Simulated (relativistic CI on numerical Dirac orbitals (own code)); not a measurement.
Calculated levels, Cm XXXVIII

Computed by Dirac-Coulomb-Breit CI, KLI orbitals optimised for each configuration, model QED (radiative potential, 1s self-energy scaled to tabulated hydrogen-like ionisation energies), unscaled Slater integrals (own radial code, finite nucleus).

Configurations in the expansion (outside the closed core [Ar] 3d10): 4s²4p⁶4d¹⁰4f¹³, 4s²4p⁶4d¹⁰4f¹²5s, 4s²4p⁶4d⁹4f¹⁴, 4s²4p⁶4d¹⁰4f¹¹5s², 4s²4p⁶4d¹⁰4f¹²5p, 4s²4p⁶4d¹⁰4f¹¹5s5p, 4s²4p⁵4d¹⁰4f¹⁴, 4s²4p⁶4d¹⁰4f¹²5d, 4s²4p⁶4d¹⁰4f¹¹5p², 4s²4p⁶4d¹⁰4f¹¹5s5d, 4s²4p⁶4d⁹4f¹³5s, 4s²4p⁶4d⁹4f¹²5s², 4s²4p⁶4d¹⁰4f¹¹5p5d, 4s²4p⁶4d¹⁰4f¹²5f, 4s4p⁶4d¹⁰4f¹⁴, 4s²4p⁶4d⁹4f¹²5s5p, 4s²4p⁶4d⁸4f¹⁴5s, 4s²4p⁶4d⁹4f¹³5p, 4s²4p⁶4d¹⁰4f¹²6s, 4s²4p⁶4d¹⁰4f¹¹5d², 4s²4p⁶4d¹⁰4f¹²5g, 4s²4p⁶4d⁹4f¹²5p², 4s²4p⁶4d¹⁰4f¹²6p, 4s²4p⁶4d⁸4f¹⁴5p, 4s²4p⁶4d⁸4f¹³5s², 4s²4p⁶4d⁹4f¹³5d, 4s²4p⁵4d¹⁰4f¹²5s², 4s²4p⁶4d¹⁰4f¹²6d, 4s²4p⁶4d⁸4f¹⁴5d, 4s²4p⁵4d¹⁰4f¹³5s, 4s²4p⁵4d⁹4f¹⁴5s, 4s²4p⁶4d¹⁰4f¹²7s, 4s²4p⁶4d⁹4f¹³6s. Levels of other configurations are missing.

| No. | Configuration | Term | J | E (Ry) | % | Next component (%) | jj configuration (%) |
| --- | --- | --- | --- | --- | --- | --- | --- |
| 41 | 4f¹²(3F)5p | ⁴G° | 5/2 | 23.8619 | 27 | 27 ²D° | 4f5/2^5 4f7/2^7 5p1/2 (92) |
| 42 | 4f¹²(1I)5p | ²K° | 13/2 | 23.9480 | 70 | 27 ²I° | 4f5/2^5 4f7/2^7 5p1/2 (97) |
| 43 | 4f¹²(1I)5p | ²H° | 11/2 | 23.9895 | 62 | 33 ²I° | 4f5/2^5 4f7/2^7 5p1/2 (97) |
| 44 | 4f¹²(3P)5p | ⁴P° | 1/2 | 24.0386 | 53 | 28 ⁴D° | 4f5/2^5 4f7/2^7 5p1/2 (100) |
| 45 | 4f¹²(3P)5p | ⁴D° | 3/2 | 24.1599 | 47 | 30 ²P° | 4f5/2^5 4f7/2^7 5p1/2 (99) |
| 46 | 4f¹²(3H)5p | ⁴I° | 9/2 | 24.3978 | 49 | 36 ²H° | 4f5/2^4 4f7/2^8 5p1/2 (99) |
| 47 | 4f¹²(3H)5p | ²G° | 7/2 | 24.5469 | 41 | 27 ⁴H° | 4f5/2^4 4f7/2^8 5p1/2 (99) |
| 48 | 4f¹²(1D)5p | ²F° | 5/2 | 24.8390 | 44 | 25 ⁴G° | 4f5/2^4 4f7/2^8 5p1/2 (94) |
| 49 | 4f¹²(1D)5p | ²D° | 3/2 | 24.9183 | 40 | 25 ²P° | 4f5/2^4 4f7/2^8 5p1/2 (95) |
| 50 | 4f¹²(1S)5p | ²P° | 1/2 | 25.8360 | 72 | 20 ⁴D° | 4f5/2^4 4f7/2^8 5p1/2 (95) |
| 51 | 4s²4p⁶4d⁹4f¹⁴ | ²D | 5/2 | 28.6512 | 100 |  | 4d5/2^5 (100) |
| 52 | 4f¹²(3H)5p | ⁴I° | 15/2 | 29.6768 | 95 | 5 ²K° | 4f7/2^6 5p3/2 (98) |
| 53 | 4f¹²(3H)5p | ²G° | 9/2 | 29.7669 | 61 | 26 ⁴G° | 4f7/2^6 5p3/2 (97) |
| 54 | 4f¹²(3F)5p | ⁴G° | 11/2 | 29.7742 | 47 | 43 ²H° | 4f7/2^6 5p3/2 (98) |
| 55 | 4f¹²(1G)5p | ²G° | 9/2 | 29.9030 | 45 | 40 ⁴F° | 4f7/2^6 5p3/2 (99) |
| 56 | 4f¹²(3H)5p | ⁴H° | 13/2 | 29.9192 | 67 | 30 ²I° | 4f7/2^6 5p3/2 (97) |
| 57 | 4f¹²(3F)5p | ²F° | 7/2 | 29.9260 | 48 | 25 ⁴D° | 4f7/2^6 5p3/2 (99) |
| 58 | 4f¹²(1G)5p | ²F° | 5/2 | 29.9649 | 41 | 39 ²D° | 4f7/2^6 5p3/2 (99) |
| 59 | 4f¹²(3F)5p | ⁴G° | 11/2 | 30.0310 | 46 | 43 ²H° | 4f7/2^6 5p3/2 (98) |
| 60 | 4f¹²(1D)5p | ²D° | 5/2 | 30.2762 | 49 | 19 ²F° | 4f7/2^6 5p3/2 (96) |
| 61 | 4f¹²(1D)5p | ²P° | 3/2 | 30.3561 | 42 | 24 ²D° | 4f7/2^6 5p3/2 (94) |
| 62 | 4f¹²(1D)5p | ²F° | 7/2 | 30.4763 | 50 | 23 ⁴D° | 4f7/2^6 5p3/2 (95) |
| 63 | 4f¹²(1D)5p | ²P° | 1/2 | 30.5292 | 57 | 28 ⁴D° | 4f7/2^6 5p3/2 (94) |
| 64 | 4f¹²(3H)5p | ⁴G° | 7/2 | 30.7338 | 57 | 27 ²G° | 4f5/2^5 4f7/2^7 5p3/2 (98) |
| 65 | 4f¹²(3H)5p | ⁴I° | 13/2 | 30.7868 | 69 | 28 ²I° | 4f5/2^5 4f7/2^7 5p3/2 (100) |
| 66 | 4f¹²(3H)5p | ⁴G° | 9/2 | 30.8408 | 40 | 25 ⁴H° | 4f5/2^5 4f7/2^7 5p3/2 (98) |
| 67 | 4f¹²(3H)5p | ⁴H° | 11/2 | 30.9617 | 37 | 27 ²H° | 4f5/2^5 4f7/2^7 5p3/2 (99) |
| 68 | 4f¹²(3H)5p | ⁴G° | 5/2 | 30.9828 | 30 | 22 ⁴D° | 4f5/2^5 4f7/2^7 5p3/2 (95) |
| 69 | 4f¹²(3H)5p | ²I° | 11/2 | 31.0068 | 37 | 23 ²H° | 4f5/2^5 4f7/2^7 5p3/2 (99) |
| 70 | 4f¹²(1G)5p | ²G° | 7/2 | 31.0118 | 36 | 19 ⁴D° | 4f5/2^5 4f7/2^7 5p3/2 (98) |
| 71 | 4f¹²(3F)5p | ²F° | 5/2 | 31.0141 | 37 | 30 ⁴D° | 4f5/2^5 4f7/2^7 5p3/2 (98) |
| 72 | 4f¹²(3F)5p | ⁴F° | 7/2 | 31.0327 | 36 | 25 ²F° | 4f5/2^5 4f7/2^7 5p3/2 (99) |
| 73 | 4f¹²(3H)5p | ²H° | 9/2 | 31.0342 | 31 | 29 ²G° | 4f5/2^5 4f7/2^7 5p3/2 (99) |
| 74 | 4f¹²(3F)5p | ²D° | 3/2 | 31.1150 | 47 | 21 ⁴D° | 4f5/2^5 4f7/2^7 5p3/2 (85) |
| 75 | 4f¹²(3F)5p | ⁴G° | 9/2 | 31.1557 | 52 | 33 ²G° | 4f5/2^5 4f7/2^7 5p3/2 (100) |
| 76 | 4f¹²(1S)5p | ²P° | 3/2 | 31.1601 | 29 | 26 ²D° | 4f7/2^6 5p3/2 (81) |
| 77 | 4f¹²(3P)5p | ⁴P° | 5/2 | 31.3550 | 44 | 17 ²F° | 4f5/2^5 4f7/2^7 5p3/2 (95) |
| 78 | 4f¹²(1I)5p | ²H° | 9/2 | 31.3916 | 87 | 7 ²G° | 4f5/2^5 4f7/2^7 5p3/2 (97) |
| 79 | 4f¹²(1I)5p | ²K° | 15/2 | 31.4282 | 95 | 5 ⁴I° | 4f5/2^5 4f7/2^7 5p3/2 (98) |
| 80 | 4f¹²(3P)5p | ²P° | 1/2 | 31.4358 | 49 | 42 ⁴D° | 4f5/2^5 4f7/2^7 5p3/2 (88) |
| 81 | 4f¹²(3F)5p | ⁴D° | 3/2 | 31.4804 | 31 | 26 ²P° | 4f5/2^5 4f7/2^7 5p3/2 (89) |
| 82 | 4f¹²(3P)5p | ⁴D° | 7/2 | 31.5307 | 51 | 29 ²G° | 4f5/2^5 4f7/2^7 5p3/2 (91) |
| 83 | 4f¹²(1I)5p | ²I° | 11/2 | 31.7249 | 62 | 35 ²H° | 4f5/2^5 4f7/2^7 5p3/2 (95) |
| 84 | 4f¹²(3P)5p | ²S° | 1/2 | 31.7734 | 37 | 30 ⁴P° | 4f5/2^5 4f7/2^7 5p3/2 (97) |
| 85 | 4f¹²(3P)5p | ⁴D° | 5/2 | 31.8046 | 58 | 29 ²D° | 4f5/2^5 4f7/2^7 5p3/2 (96) |

Energies count from the lowest computed level; ° marks odd parity. Percentages are summed over parent terms; the parents shown are those of the largest component, closed shells are left out there. Filled j subshells are mostly left out of the jj labels.

The mean weight of the leading LS term, summed over parents, in these 45 levels is 51 %, and that of the leading jj configuration (from the same eigenvectors) 96 %, so jj coupling describes them better and the LS labels are nominal.

At this charge energies of transitions that change n are usually good to better than 1 %, and those within a shell (Δn = 0) to a few per cent.

LS names give the leading component of a level, which can be under half, so a name can repeat, a term be missing and a line seem to break the LS rules.

Time and hardware: the calculation behind this took 15 s on one thread (processor not recorded).
